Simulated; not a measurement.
Results of a calculation; reference values are marked as such.
Charge is removed step by step from the 6s down level of Cf3+, starting from [Xe] 4f14 5d10 5f9 6s(up 1, down 1) 6p6. Level of theory: scalar-relativistic Kohn-Sham, r2SCAN, spin-polarised, spherical densities, finite nucleus; open shells are filled with parallel spins first (spin-orbit coupling, left out, can overturn this in heavy ions); meta-GGA in the generalised Kohn-Sham scheme; Fermi nuclear charge, rms radius 5.84 fm (estimated from 0.836 A^(1/3) + 0.57 fm) (a radial shooting solver on a logarithmic mesh with Libxc functionals).

removed (e)	E - E(0) (eV)	eigenvalue (eV)	E minus straight line (eV)
0	0.000	-83.914	0.000
0.1	8.449	-85.267	-0.613
0.2	17.034	-86.624	-1.091
0.3	25.755	-87.984	-1.434
0.4	34.612	-89.347	-1.640
0.5	43.605	-90.713	-1.709
0.6	52.735	-92.083	-1.642
0.7	62.002	-93.455	-1.438
0.8	71.407	-94.831	-1.097
0.9	80.949	-96.211	-0.617
1	90.629	-97.595	0.000

Removing the whole electron costs 90.629 eV by Delta-SCF, against 83.914 eV from minus the eigenvalue at the starting occupation. Slater's transition state (half an electron removed) gives 90.713 eV. Integrating minus the eigenvalue over the occupation (Janak's theorem) gives 90.727 eV. In this scalar-relativistic scheme the density is built from large components alone, so the theorem holds only approximately. The mean slope of the eigenvalue, de/dn, is 13.7 eV per electron.

Timing: 11 timed runs behind this needed 0.34 s of wall time each, on one thread (processor not recorded).
